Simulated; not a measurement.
# Nudged elastic band run: AlClH4OSi

Input file:

```yaml
crystal:
  periodic: [false, false, false]
  atoms:
    - { symbol: Al, position_ang: [0.249412, -0.092764, 0.518575] }
    - { symbol: H, position_ang: [0.676763, 0.274033, 1.98539] }
    - { symbol: Cl, position_ang: [1.601374, 0.156045, -1.068085] }
    - { symbol: O, position_ang: [-1.295499, -0.69007, 0.187954] }
    - { symbol: Si, position_ang: [-2.520551, -1.266952, -0.751292] }
    - { symbol: H, position_ang: [-3.003721, -2.561579, -0.197472] }
    - { symbol: H, position_ang: [-3.64691, -0.293472, -0.758778] }
    - { symbol: H, position_ang: [-2.067168, -1.48554, -2.153991] }
basis:
  gaussian: { orbitals: "6-31G*" }
hamiltonian:
  xc: pbe0
  dispersion: d4
neb:
  order_check: false
  images: 5
  f_tol: 0.05
  max_iterations: 60
  final_atoms:
    - { symbol: Al, position_ang: [-0.17466489, -0.21609905, 0.11544135] }
    - { symbol: H, position_ang: [2.21520235, 0.64077599, 0.8749754] }
    - { symbol: Cl, position_ang: [3.40260736, 1.03381578, 1.23386103] }
    - { symbol: O, position_ang: [-1.67035325, -0.85660854, -0.39732003] }
    - { symbol: Si, position_ang: [-3.10839288, -1.49152199, -0.8987948] }
    - { symbol: H, position_ang: [-3.41601016, -2.7335969, -0.13716759] }
    - { symbol: H, position_ang: [-4.2085227, -0.51221639, -0.6798769] }
    - { symbol: H, position_ang: [-3.04616582, -1.8248479, -2.34881746] }
  initial_path:
    images:
      - { positions_ang: [[0.249412, -0.092764, 0.518575], [0.676763, 0.274033, 1.98539], [1.601374, 0.156045, -1.068085], [-1.295499, -0.69007, 0.187954], [-2.520551, -1.266952, -0.751292], [-3.003721, -2.561579, -0.197472], [-3.64691, -0.293472, -0.758778], [-2.067168, -1.48554, -2.153991]] }
      - { positions_ang: [[0.1603477, -0.05756978, 0.35952973], [0.76040412, 0.14634223, 1.83056414], [1.86424424, 0.12425789, -0.59018631], [-1.39203135, -0.44424665, -0.1418844], [-2.57700935, -1.25055819, -0.77883897], [-2.74372533, -2.47249271, -0.11992532], [-3.76079567, -0.44325878, -0.62768903], [-2.31773435, -1.56277301, -2.16926884]] }
      - { positions_ang: [[0.07128339, -0.02237557, 0.20048446], [0.84404525, 0.01865145, 1.67573828], [2.12711448, 0.09247079, -0.11228762], [-1.4885637, -0.1984233, -0.4717228], [-2.6334677, -1.23416438, -0.80638594], [-2.48372967, -2.38340641, -0.04237863], [-3.87468135, -0.59304556, -0.49660007], [-2.5683007, -1.64000602, -2.18454667]] }
      - { positions_ang: [[-0.01778091, 0.01281865, 0.04143918], [0.92768637, -0.10903932, 1.52091242], [2.38998472, 0.06068368, 0.36561107], [-1.58509605, 0.04740005, -0.8015612], [-2.68992606, -1.21777057, -0.83393291], [-2.223734, -2.29432012, 0.03516805], [-3.98856702, -0.74283235, -0.3655111], [-2.81886706, -1.71723902, -2.19982451]] }
      - { positions_ang: [[-0.07007557, -0.06348725, 0.06610657], [1.35685836, 0.14089911, 1.30560008], [2.7275256, 0.38506105, 0.65502772], [-1.61351511, -0.25393615, -0.66681414], [-2.829415, -1.30902104, -0.85555354], [-2.62115938, -2.44074571, -0.02227716], [-4.06188558, -0.66596036, -0.4702997], [-2.89463331, -1.75310865, -2.24948882]] }
      - { positions_ang: [[-0.12237023, -0.13979315, 0.09077396], [1.78603036, 0.39083755, 1.09028774], [3.06506648, 0.70943841, 0.94444437], [-1.64193418, -0.55527234, -0.53206709], [-2.96890394, -1.40027152, -0.87717417], [-3.01858477, -2.58717131, -0.07972238], [-4.13520414, -0.58908837, -0.5750883], [-2.97039956, -1.78897827, -2.29915314]] }
      - { positions_ang: [[-0.17466489, -0.21609905, 0.11544135], [2.21520235, 0.64077599, 0.8749754], [3.40260736, 1.03381578, 1.23386103], [-1.67035325, -0.85660854, -0.39732003], [-3.10839288, -1.49152199, -0.8987948], [-3.41601016, -2.7335969, -0.13716759], [-4.2085227, -0.51221639, -0.6798769], [-3.04616582, -1.8248479, -2.34881746]] }
```

Launched with:

```bash
$ dft run input.yaml --threads 1 --pin off --max-ram 2048MiB --backend cpu --events-out ev --progress --plain --runs-dir out
```

Output, in part (warnings, iteration lines, the closing report on the highest movable image, with atoms numbered from 0):

```
NEB end point (image 0): max|allowed force component| = 2.020e-2 eV/Å (the criterion of neb.relax_end_points is 1.000e-2)
NEB end point (image 6): max|allowed force component| = 2.333e-2 eV/Å (the criterion of neb.relax_end_points is 1.000e-2)
NEB iter   1: max|band force component| = 3.005e0 eV/Å  barrier→ = 3.4489 eV  barrier← = 1.2650 eV  Δτ_max = 0.2000 Å  (176 SCF iters)
NEB iter   2: max|band force component| = 1.543e0 eV/Å  barrier→ = 3.1563 eV  barrier← = 0.9725 eV  Δτ_max = 0.1978 Å  (142 SCF iters)
NEB iter   3: max|band force component| = 1.949e0 eV/Å  barrier→ = 3.2284 eV  barrier← = 1.0445 eV  Δτ_max = 0.1001 Å  (139 SCF iters)
NEB iter   4: max|band force component| = 5.619e-1 eV/Å  barrier→ = 3.1772 eV  barrier← = 0.9934 eV  Δτ_max = 0.2000 Å  (139 SCF iters)
NEB iter   5: max|band force component| = 7.696e-1 eV/Å  barrier→ = 3.2433 eV  barrier← = 1.0594 eV  CI = image 3  Δτ_max = 0.1916 Å  (140 SCF iters)
NEB iter   6: max|band force component| = 4.168e-1 eV/Å  barrier→ = 3.2445 eV  barrier← = 1.0607 eV  CI = image 3  Δτ_max = 0.1961 Å  (138 SCF iters)
NEB iter   7: max|band force component| = 5.735e-1 eV/Å  barrier→ = 3.1570 eV  barrier← = 0.9732 eV  CI = image 3  Δτ_max = 0.1005 Å  (134 SCF iters)
NEB iter   8: max|band force component| = 3.954e-1 eV/Å  barrier→ = 3.1241 eV  barrier← = 0.9402 eV  CI = image 3  Δτ_max = 0.2000 Å  (135 SCF iters)
NEB iter   9: max|band force component| = 2.711e-1 eV/Å  barrier→ = 3.0800 eV  barrier← = 0.8962 eV  CI = image 3  Δτ_max = 0.1999 Å  (139 SCF iters)
NEB iter  10: max|band force component| = 2.762e-1 eV/Å  barrier→ = 3.0648 eV  barrier← = 0.8809 eV  CI = image 3  Δτ_max = 0.1009 Å  (134 SCF iters)
NEB iter  11: max|band force component| = 2.178e-1 eV/Å  barrier→ = 3.0634 eV  barrier← = 0.8795 eV  CI = image 3  Δτ_max = 0.0995 Å  (130 SCF iters)
NEB iter  12: max|band force component| = 4.929e-1 eV/Å  barrier→ = 3.0609 eV  barrier← = 0.8771 eV  CI = image 3  Δτ_max = 0.0501 Å  (138 SCF iters)
NEB iter  13: max|band force component| = 2.540e-1 eV/Å  barrier→ = 3.0588 eV  barrier← = 0.8749 eV  CI = image 3  Δτ_max = 0.0501 Å  (134 SCF iters)
NEB iter  14: max|band force component| = 1.209e-1 eV/Å  barrier→ = 3.0553 eV  barrier← = 0.8714 eV  CI = image 3  Δτ_max = 0.0501 Å  (132 SCF iters)
NEB iter  15: max|band force component| = 1.012e-1 eV/Å  barrier→ = 3.0522 eV  barrier← = 0.8684 eV  CI = image 3  Δτ_max = 0.0500 Å  (136 SCF iters)
NEB iter  16: max|band force component| = 6.887e-2 eV/Å  barrier→ = 3.0501 eV  barrier← = 0.8662 eV  CI = image 3  Δτ_max = 0.0499 Å  (136 SCF iters)
NEB iter  17: max|band force component| = 5.591e-2 eV/Å  barrier→ = 3.0481 eV  barrier← = 0.8643 eV  CI = image 3  Δτ_max = 0.0467 Å  (133 SCF iters)
NEB iter  18: max|band force component| = 6.050e-2 eV/Å  barrier→ = 3.0465 eV  barrier← = 0.8626 eV  CI = image 3  Δτ_max = 0.0235 Å  (132 SCF iters)
NEB iter  19: max|band force component| = 1.280e-1 eV/Å  barrier→ = 3.0454 eV  barrier← = 0.8615 eV  CI = image 3  Δτ_max = 0.0117 Å  (132 SCF iters)
NEB iter  20: max|band force component| = 3.531e-2 eV/Å  barrier→ = 3.0449 eV  barrier← = 0.8610 eV  CI = image 3  Δτ_max = 0.0234 Å  (117 SCF iters)
NEB iter  21: max|band force component| = 4.814e-2 eV/Å  barrier→ = 3.0441 eV  barrier← = 0.8602 eV  CI = image 3  Δτ_max = 0.0349 Å  (29 SCF iters)
NEB iter  22: max|band force component| = 1.114e-1 eV/Å  barrier→ = 3.0435 eV  barrier← = 0.8596 eV  CI = image 3  Δτ_max = 0.0175 Å  (29 SCF iters)
NEB iter  23: max|band force component| = 1.165e-1 eV/Å  barrier→ = 3.0425 eV  barrier← = 0.8587 eV  CI = image 3  Δτ_max = 0.0175 Å  (125 SCF iters)
NEB iter  24: max|band force component| = 1.052e-1 eV/Å  barrier→ = 3.0422 eV  barrier← = 0.8583 eV  CI = image 3  Δτ_max = 0.0350 Å  (125 SCF iters)
NEB iter  25: max|band force component| = 6.307e-2 eV/Å  barrier→ = 3.0419 eV  barrier← = 0.8581 eV  CI = image 3  Δτ_max = 0.0332 Å  (124 SCF iters)
NEB iter  26: max|band force component| = 2.711e-2 eV/Å  barrier→ = 3.0417 eV  barrier← = 0.8579 eV  CI = image 3  Δτ_max = 0.0107 Å  (123 SCF iters)
NEB iter  27: max|band force component| = 3.989e-2 eV/Å  barrier→ = 3.0415 eV  barrier← = 0.8577 eV  CI = image 3  Δτ_max = 0.0000 Å  (154 SCF iters)
Total energy: -29096.28099240 eV, -1069.2686043030 hartree
Atom 0 at    -0.271919     0.297545     0.895066 Å, force     0.002542    -0.001809    -0.002358 eV/Å
Atom 1 at     1.406098     0.585775     1.042068 Å, force     0.003702    -0.001499    -0.002380 eV/Å
Atom 2 at     1.968319    -0.363522    -0.210965 Å, force    -0.000873     0.000189     0.000014 eV/Å
Atom 3 at    -1.559998    -0.463435     0.113401 Å, force    -0.010181     0.008207     0.011668 eV/Å
Atom 4 at    -2.636093    -1.311108    -0.810202 Å, force     0.003069    -0.004445    -0.005840 eV/Å
Atom 5 at    -2.730652    -2.712342    -0.318137 Å, force     0.000377    -0.000104    -0.000115 eV/Å
Atom 6 at    -3.977565    -0.673208    -0.714975 Å, force    -0.000138    -0.001061    -0.001290 eV/Å
Atom 7 at    -2.204491    -1.320004    -2.233955 Å, force     0.001503     0.000523     0.000300 eV/Å
Dipole moment:    -0.498882     0.133204     0.228004 e Å
```

The forces met the threshold. The band force fell under the threshold earlier too, but the program's further tests of the path sent the band on. Neighbouring images differ by up to 2.4 eV, so the band resolves the path poorly. A vibrational analysis at the climbing image gives one clearly imaginary mode, 1047i cm⁻¹: a first-order saddle point. The orbitals stay closed-shell, which can raise the energy where a bond breaks towards radicals; this wasn't checked here.

Final band (atoms are numbered from 1 in the order of the input):

```csv
image,path coordinate (Å),energy (kJ/mol),Al1–H2 (Å),Al1–Cl3 (Å),H2–Cl3 (Å)
0,0.00,0.0,1.57,2.10,3.19
1,0.91,0.3,1.57,2.10,3.19
2,1.83,63.1,1.55,2.14,2.55
3,2.74,293.5,1.71,2.58,1.67
4,4.04,216.2,2.55,3.72,1.30
5,5.34,212.3,2.61,3.89,1.30
6,6.64,210.7,2.65,3.95,1.30
```

The run took 7.7 min on 1 thread of Arm Neoverse V1, on a shared host, peak memory 0.19 GiB.
